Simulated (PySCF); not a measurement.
# A survey of $^{29}$Si NMR shifts

[PySCF: shieldings: GIAO PBE0/pcSseg-1; structure optimised with GFN2-xTB; no solvent model; rapidly exchanging positions averaged; relativity neglected; single conformer]

Shieldings were converted by a linear fit to measured shifts: $^{29}$Si (scatter 8.9 ppm rms, 25.8 ppm with the 6 outliers that the fit left out vs TMS, solution or neat liquid). A few per cent of atoms miss by over 2 rms, more outside the fitted compound classes.

**Question.** Give the $^{29}$Si shifts of `CNC[C@@H]([SiH3])[SiH2]F`, `CO[Si@@H](S)CC1CCC1`.

**Answer.** 
```csv
compound,environment,δ (ppm)
[CH3:1][NH:2][CH2:3][C@@H:4]([SiH3:5])[SiH2:6][F:7],"Si6: silicon bonded to C, F, 2 H",0.1
[CH3:1][NH:2][CH2:3][C@@H:4]([SiH3:5])[SiH2:6][F:7],"Si5: silicon bonded to C, 3 H",-82.1
CO[Si@@H](S)CC1CCC1,"silicon bonded to C, O, S, H",-0.8
```

**Question.** Match the shifts -6.8, -93.4, -115.7 ppm to `FC[C@@H]1[SiH2][C@H]1C(F)=C(F)F`, `C=C[Si@@H]1C[C@]1(F)C(F)(F)F`, `C=CC[Si@@H](F)C(F)=C(F)F`.

**Answer.** -6.8: C=CC[Si@@H](F)C(F)=C(F)F (silicon bonded to 2 C, F, H); -93.4: C=C[Si@@H]1C[C@]1(F)C(F)(F)F (silicon bonded to 3 C, H, in a 3-membered ring); -115.7: FC[C@@H]1[SiH2][C@H]1C(F)=C(F)F (silicon bonded to 2 C, 2 H, in a 3-membered ring).

Time and hardware: 5 timed runs behind this (PBE0/pcSseg-1 NMR shielding; inputs of 16 to 23 atoms) needed 67 s to 3.2 min of wall time each (median 82 s), on one thread of Arm Neoverse N1 or Intel Xeon at 2.5 GHz. The hosts were shared with other jobs.
